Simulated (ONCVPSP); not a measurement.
californium (Cf), ONCV: configuration errors across variants

Cf (Z = 98), optimised norm-conserving Vanderbilt (ONCV), made with ONCVPSP 4.0.1 (PBE, fully relativistic). Core [Xe] 4f14 5d10, reference 5f9.5 6s2 6p6 6d0.5 7s2. Waves: 6s+7s: rc 2.15 bohr, ncon 3, nbas 6, qcut 6.2 1/bohr, 2 projectors; 6p: rc 2.00 bohr, ncon 4, nbas 8, qcut 6.9 1/bohr, 2 projectors, debl 2 Ha; 6d: rc 3.80 bohr, ncon 3, nbas 8, qcut 4.7 1/bohr, 2 projectors, debl 0.5 Ha; 5f: rc 1.55 bohr, ncon 3, nbas 7, qcut 9.6 1/bohr, 2 projectors, debl 1.4 Ha. Local part: polynomial inside 1.25 bohr (lpopt 2, dvloc0 2 Ha). Core correction: Teter function, fcfact 5.5, rcfact 1.

Open shells are filled in proportion to 2j + 1.

All-electron excitation energies from the reference (eV): (1) 5f10 6s2 6p6 6d0 7s2 -1.955; (2) 5f10 6s2 6p6 6d0 7s1 4.662; (3) 5f10 6s1 6p6 6d0 7s2 59.638.

A true bound ghost makes a file unfit for plane-wave use even where its test errors are small: the radial tests pick states by their node count and pass the ghost by.

Errors AE − PS in meV (a dash: test not solved or not reliable):

| change | (1) | (2) | (3) | bound ghosts | GHOST(+) flags above zero |
| --- | --- | --- | --- | --- | --- |
| base | +0.9 | +6.5 | +41 | d5/2 | s |
| f: rc 1.1; local potential polynomial inside 1.10 bohr (lpopt 2, dvloc0 2 Ha) | -3.0 | +0.9 | +38 | none | s, p3/2, d5/2, d3/2 |
| f: rc 1.22; local potential polynomial inside 1.22 bohr (lpopt 2, dvloc0 2 Ha) | -3.2 | +0.9 | +40 | none | s, d5/2 |
| f: rc 1.34 | -1.4 | +3.2 | +42 | d5/2 | s |
| f: rc 1.64 | +2.9 | +9.0 | +39 | d5/2 | s |
| f: rc 1.78 | +6.8 | +14 | +35 | d5/2 | s |
| f: rc 2 | +13 | +22 | +27 | d5/2 | s |
| f: rc 2.08 | +17 | +27 | +21 | d5/2 | s |
| f: rc 2.26 | +26 | +38 | +5.7 | d5/2 | s |

Give the same row for: f: rc 1.5.

+0.1, +5.4, +41; bound ghosts: d5/2; GHOST(+) flags above zero: s.

Cost: 10 timed runs behind this took 8.5 to 9.4 s of wall time each (median 8.9 s), on one thread (processor not recorded).
